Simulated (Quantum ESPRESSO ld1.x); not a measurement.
All-electron atom: the protactinium ion Pa17+ in [Xe] 4f14 5d6. Method: scalar-relativistic Kohn-Sham, LDA (Slater exchange, VWN5 correlation), spin-polarised, spherical densities, point nucleus; open shells are filled with parallel spins first; computed with ld1.x of Quantum ESPRESSO 7.5.

Unscreened Slater integrals over Kohn-Sham orbitals (cm^-1). They are taken over the spin-up orbitals.

F0(5d,5d): 238040
F2(5d,5d): 127350
F4(5d,5d): 87726
F0(5d,5p): 250880
F2(5d,5p): 132940
G1(5d,5p): 166500
G3(5d,5p): 105890
F0(5d,5s): 260710
G2(5d,5s): 119180
F0(5d,4f): 298220
F2(5d,4f): 85745
F4(5d,4f): 42727
G1(5d,4f): 25057
G3(5d,4f): 26441
G5(5d,4f): 22155
F0(5p,5p): 266960
F2(5p,5p): 144580
F0(5p,5s): 279690
G1(5p,5s): 186520
F0(5p,4f): 327200
F2(5p,4f): 104740
G2(5p,4f): 33016
G4(5p,4f): 30339
F0(5s,5s): 295420
F0(5s,4f): 355240
G3(5s,4f): 42063
F0(4f,4f): 554720
F2(4f,4f): 285910
F4(4f,4f): 184560
F6(4f,4f): 134370

Derived for the open shells (J is the average intra-shell exchange parameter used in DFT+U). 5d: Racah B = F2/49 - 5 F4/441 = 1604 cm^-1, C = 35 F4/441 = 6962 cm^-1, C/B = 4.34, F4/F2 = 0.689, J = (F2 + F4)/14 = 15360 cm^-1.

Cost: the calculation behind this needed 0.89 s on one thread (processor not recorded).
